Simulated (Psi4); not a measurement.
Here is a job for Psi4.
```
memory 2 GB

molecule mol {
-1 1
  P    -0.001499    0.074311    0.082110
  H     0.970783   -0.554794   -0.600600
  H    -2.084456   -1.320880   -1.486832
}

set basis def2-sv(p)
set reference rhf
set stability_analysis check
set scf_type pk

energy('scf')
print_variables()
```

Problem. Give the total energy at the level HF/def2-SV(P) run with Psi4.

Solution. -341.6062 Eh

Problem. What is the computed nuclear repulsion energy (HF/def2-SV(P))?

Solution. 8.7502 Eh

Problem. What number of basis functions does HF/def2-SV(P) give?

Solution. 22

This is PH2⁻ with one P–H bond stretched to 2.2 times its starting length. The stability check finds the closed-shell RHF solution unstable towards UHF, so a spin-unrestricted solution lies lower than the energy given here.
